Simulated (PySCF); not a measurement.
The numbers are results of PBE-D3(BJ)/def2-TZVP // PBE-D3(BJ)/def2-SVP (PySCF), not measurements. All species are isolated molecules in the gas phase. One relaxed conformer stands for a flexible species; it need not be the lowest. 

Reference species: [Zn(N(CH3)2)(H)] (neutral, multiplicity 1).

The coordination number is 2, the mean distance from the central atom to its bonded neighbours is 1.675 Å and the HOMO–LUMO gap is 3.43 eV. The charge on the central atom (meta-Löwdin) comes out as 0.92 e.

Changed species: [Zn(H)2] (2 of 2 N(CH3)2 replaced by H; the reference has 1 of 2 N(CH3)2 replaced by H).

Question: Give the shifts of the coordination number, mean distance from the central atom to its bonded neighbours, HOMO–LUMO gap and charge on the central atom (meta-Löwdin).

Answer: the coordination number stays essentially unchanged; the mean distance from the central atom to its bonded neighbours drops by 0.124 Å, to 1.551 Å; the HOMO–LUMO gap increases by 2.02 eV, to 5.45 eV; the charge on the central atom (meta-Löwdin) falls by 0.09 e, to 0.83 e.
